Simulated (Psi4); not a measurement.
Input for Psi4:
```
memory 2 GB

molecule mol {
0 1
  Sb    0.001796   -0.002684    0.402632
  F    -1.261065   -0.927082   -0.761131
  F    -0.181799    1.560283   -0.749366
  F     1.432688   -0.617995   -0.771085
}

set basis def2-tzvp
set reference rhf

energy('scf')
print_variables()
```

Question: Predict the nuclear repulsion energy from HF/def2-TZVP (Psi4).

Answer: 215.9215 Eh

Question: What is the computed dipole moment (HF/def2-TZVP)?

Answer: 5.78 D

Question: What total energy does HF/def2-TZVP give?

Answer: -537.793451 Ha
